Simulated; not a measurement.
Consider the formal exchange of groups at the Sb–F bond: `[F][Sb]([Cl])[Cl]` + `FC([SiH3])Br` → `[SiH3][Sb]([Cl])[Cl]` + `FC(F)Br`.

Isolated molecules relaxed with PBE0-D4/def2-TZVP; ΔE leaves out vibrations. CCSD(T)/CBS is the MP2 limit (def2-TZVPP, def2-QZVPP) plus CCSD(T) − MP2 in def2-TZVPP, frozen cores. DFT in def2-TZVPP. B3LYP here is the variant with VWN-RPA as its local correlation; programs differ in this. Elements past krypton have def2 core potentials. For Br, Sb outer-core shells are correlated without core-valence functions, which leaves a few kJ/mol of doubt a bond. Scalar relativity is left out up to krypton.

| level | ΔE (eV) |
| --- | --- |
| B3LYP-D4 | 0.75 |
| ωB97M-V | 0.75 |
| PBE | 0.68 |
| HF/def2-TZVPP | 0.65 |

(1) What does CCSD(T)/CBS give? (Estimate.)

Largest T1 diagnostic among the species: 0.014.

## Answers

(1) Computed: +0.81 eV. The listed levels differ from it by -0.06, -0.06, -0.13, -0.16 eV.

From PBE to PBE0 (25 % exact exchange), in def2-TZVPP and without D4, ΔE moves by −0.07 eV. In def2-TZVPP, CCSD(T) changes the Hartree–Fock value by +0.05 eV (the triples alone add +0.01 eV) and MP2 changes it by +0.11 eV.

CCSD(T)/CBS has its own doubt, a few kJ/mol and more with outer-core shells, so smaller differences from it don't rank the levels.

Wall times of runs on species here (4 to 8 atoms): PBE0-D4/def2-TZVPP single point (4 runs), 1.3 to 7.5 s each; PBE0-D4/def2-TZVP vibrational analysis (3 runs), 22 s to 7 min each. They ran on 2 to 4 threads of Arm Neoverse V1 (where recorded). Some hosts were shared with other jobs. The program was a development build.
